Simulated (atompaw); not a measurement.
## An all-electron radial function and its pseudo partner (Cf (Z = 98))

Columns: radius, all-electron u(r) and pseudo u(r) of the 6p shell (level -27.27 eV) of californium in the configuration [Xe] 4f14 5d10 5f9 6s2 6p6 6d1 7s2 7p0; LDA (PW92), scalar-relativistic, PAW (atompaw) scheme, atompaw 4.2.0.5.

```tsv
r (bohr)	all-electron	pseudo
0.115	-0.2151	0.0062
0.231	0.3279	0.0250
0.346	0.0323	0.0556
0.462	-0.3999	0.0978
0.577	-0.4749	0.1500
0.692	-0.2631	0.2109
0.808	0.0625	0.2793
0.923	0.3745	0.3517
1.038	0.6211	0.4257
1.154	0.7904	0.4987
1.269	0.8866	0.5656
1.385	0.9256	0.6239
1.500	0.9218	0.6688
1.615	0.8889	0.6975
1.731	0.8369	0.7077
1.846	0.7746	0.6982
1.962	0.7068	0.6694
2.077	0.6386	0.6248
2.192	0.5722	0.5692
2.308	0.5087	0.5085
2.423	0.4502	0.4502
2.538	0.3966	0.3966
2.654	0.3477	0.3477
2.769	0.3042	0.3042
2.885	0.2650	0.2650
3.000	0.2307	0.2307
```

How many radial nodes do the two functions have?

The all-electron 6p function has n − l − 1 = 4 (the table is too coarse to show those close to the nucleus); the pseudo-wave has 0, since the states of the same l below it are removed with the core.

At about which radius was the pseudo-wave matched?

2.40 bohr, where the columns begin to agree (steps of 0.12 bohr).

Is the pseudo-wave norm-conserving?

No, it belongs to a PAW set: the norm inside the radius is not constrained, and the difference is carried by the augmentation charge.

Run time: the atompaw run behind this took 18 s on one thread (processor not recorded).
